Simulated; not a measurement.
Ideal-gas functions of CH₃AlClFSSi, SMILES `F[SiH]1C[S][Al]1[Cl]` at 500 K and 1 bar, from a frequency run at PBE0-D4/def2-TZVP.

Molar mass 156.62 g/mol, point group C1 (symmetry number 1), electronic degeneracy 1, moments of inertia 233.577, 533.094, 738.984 u Å². Harmonic wavenumbers (cm⁻¹, unscaled): 66, 92, 119, 202, 247, 261, 339, 475, 618, 628, 688, 708, 792, 810, 890, 1059, 1112, 1427, 2200, 3080, 3144.

Use S(trans) = R[1.5 ln M + 2.5 ln T − 1.1517]; rotational temperatures θ = 24.2544 K / I; S(rot) = R[ln(√π/σ · √(T³/θAθBθC)) + 1.5]; for each mode x = 1.438777 ν̃/T, S = R[x/(eˣ − 1) − ln(1 − e⁻ˣ)] and H = RT x/(eˣ − 1); 1 cm⁻¹ = 0.0119627 kJ/mol; R = 8.31446 J/(mol·K).

Question: By hand: the entropy, in J/(mol·K).

Answer: Translation 182.6. Rotation: θ = 0.1038, 0.0455, 0.0328 K, giving 131.2. Vibration, mode by mode: 22.14, 19.39, 17.27, 12.94, 11.33, 10.89, 8.84, 6.33, 4.54, 4.44, 3.87, 3.70, 3.06, 2.94, 2.45, 1.67, 1.48, 0.71, 0.11, 0.01, 0.01, in all 138.1. Electronic 0.0. Sum 451.9 J/(mol·K).

Question: By hand: H − E and G − E in kJ/mol, counted from the electronic energy.

Answer: Zero-point energy ½ × 18957 × 0.0119627 = 113.4; thermal vibration 34.1; translation, rotation and pV give 4 RT = 16.6. H − E = 164.1 kJ/mol, and G − E = 164.1 − 500 × 451.9/1000 = -61.8 kJ/mol.

Vibration gives 31 % of the entropy, 58.8 J/(mol·K) of it from the modes under 150 cm⁻¹: soft modes count most, and the harmonic formula is weakest for them. The sum counts one conformer and one mirror image; others add a mixing term.

Wall-clock times of runs on this molecule (9 atoms): PBE0-D4/def2-TZVP relaxation, 40 s; PBE0-D4/def2-TZVP vibrational analysis, 2.4 min. They ran on 4 threads (processor not recorded). The program was a development build.
